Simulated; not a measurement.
The numbers below are computed, except where a source is named.
Cm, 96 electrons, occupied as [Rn] 5f7 6d1 7s2 (the NIST ground configuration). Level of theory: scalar-relativistic Kohn-Sham, PBE, spin-unpolarised, spherical densities, finite nucleus; Fermi nuclear charge, rms radius 5.8153 fm; hard spherical wall at 10 bohr (a radial shooting solver on a logarithmic mesh with Libxc functionals).

Radial electron density D(r) = 4 pi r^2 rho(r):

r (bohr),D(r) (e/bohr)
0.001569,47.21
0.001826,55.79
0.002143,65.90
0.002515,77.00
0.002928,88.22
0.003436,100.4
0.004,111.7
0.004694,122.6
0.005465,131.2
0.006413,137.6
0.007466,140.5
0.008761,139.9
0.01028,135.9
0.01197,130.3
0.01405,124.8
0.01635,122.8
0.01919,126.9
0.02234,138.0
0.02622,155.8
0.03052,174.3
0.03581,188.3
0.04203,190.4
0.04893,180.2
0.05742,163.2
0.06684,152.2
0.07844,155.4
0.09132,170.8
0.1072,184.7
0.1248,179.7
0.1464,153.4
0.1718,124.8
0.2,116.3
0.2347,127.6
0.2732,136.3
0.3206,122.7
0.3733,91.89
0.4381,61.86
0.51,48.40
0.5984,45.34
0.7023,41.83
0.8176,34.20
0.9594,25.18
1.117,18.83
1.311,14.38
1.526,10.90
1.791,7.447
2.085,4.712
2.446,2.785
2.871,1.738
3.342,1.215
3.922,0.8516
4.566,0.5591
5.358,0.3056
6.238,0.1423
7.32,0.04876
8.521,0.01060

D(r) has 4 maxima, at r = 0.00783, 0.0397, 0.112, 0.273 bohr, and minima at 0.0161, 0.0701, 0.195 bohr, inside which lie 1.82, 10.77, 30.12 electrons.

Timing: the run behind this took 0.26 s (wall time) on one thread (processor not recorded).
